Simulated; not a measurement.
Consider the formal exchange of groups at the Se–Si bond: `CO[Si](Cl)(Cl)[SeH]` + `N=C=C[SiH3]` → `N=C=C([SiH3])[SeH]` + `CO[SiH](Cl)Cl`.

Gas-phase electronic energies from the program, PBE0-D4/def2-TZVP geometries. CCSD(T)/CBS adds triple-zeta CCSD(T) − MP2 to the extrapolated MP2 energy (def2 sets, frozen cores). For Se outer-core shells are correlated without core-valence functions, which leaves a few kJ/mol of doubt a bond. Scalar relativity is left out up to krypton. One conformer a species, not always the lowest.

```tsv
species	MP2/CBS(def2) energy (Eh)
`CO[Si](Cl)(Cl)[SeH]`	-3725.04707
`N=C=C[SiH3]`	-422.77420
`N=C=C([SiH3])[SeH]`	-2823.46236
`CO[SiH](Cl)Cl`	-1324.32099
```

Q: Work out ΔE.

A: ΔE = (-2823.46236) + (-1324.32099) − (-3725.04707) − (-422.77420) = 0.03792 Eh = +1.03 eV. CCSD(T)/CBS gives +1.02 eV.

Largest T1 diagnostic among the species: 0.015.

The D4 term adds +0.03 eV with B3LYP and +0.02 eV with PBE0; it sums over pairs of atoms, weighted by their polarisabilities, and B3LYP, whose exchange is more repulsive, gets the larger term. From PBE to PBE0 (25 % exact exchange), in def2-TZVPP and without D4, ΔE moves by +0.03 eV.

B3LYP here is the variant with VWN-RPA as its local correlation; programs differ in this.

Wall-clock times of runs on species here (9 to 10 atoms): PBE0-D4/def2-TZVPP single point (4 runs), 2.8 to 5.5 s each on 2 to 4 threads, plus one NVIDIA H100 GPU for one of the runs; PBE0-D4/def2-TZVP vibrational analysis (3 runs), 2 to 3.4 min each on 2 to 4 threads. They ran on AMD EPYC 7R13 or Arm Neoverse V1. The hosts and some GPUs were shared, so the times are rough. The program was a development build.
